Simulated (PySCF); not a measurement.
B(H)(OH)(NH2) (BH₄NO), SMILES NBO. Heavy atoms are numbered as in [BH:1]([OH:3])[NH2:5]. Hydrogens are named by the atom that carries them.

The structure is a stationary point at r2SCAN-D4/def2-TZVP. Other conformers were not sampled.

The numbers are results of PySCF with M06-2X/def2-TZVPD, not measurements.

Mulliken values depend strongly on the basis, most of all with diffuse functions as here. Atomic charges (e), one atom of each kind:

```json
[
 {"atom": "B1 (BH)", "meta-Löwdin": "?", "Mulliken": "0.29", "IAO": "0.32"},
 {"atom": "H on B1", "meta-Löwdin": "-0.01", "Mulliken": "-0.03", "IAO": "-0.01"},
 {"atom": "O3 (OH)", "meta-Löwdin": "-0.54", "Mulliken": "-0.61", "IAO": "-0.58"},
 {"atom": "H on O3", "meta-Löwdin": "?", "Mulliken": "0.33", "IAO": "0.36"},
 {"atom": "N5 (NH2)", "meta-Löwdin": "?", "Mulliken": "-0.49", "IAO": "-0.63"},
 {"atom": "H on N5", "meta-Löwdin": "0.25", "Mulliken": "0.25", "IAO": "0.29"}
]
```

Complete the blanks. (Estimate from the structure and the level; the computed values follow.)


- B1 (BH), meta-Löwdin: 0.25
- H on O3, meta-Löwdin: 0.34
- N5 (NH2), meta-Löwdin: -0.51
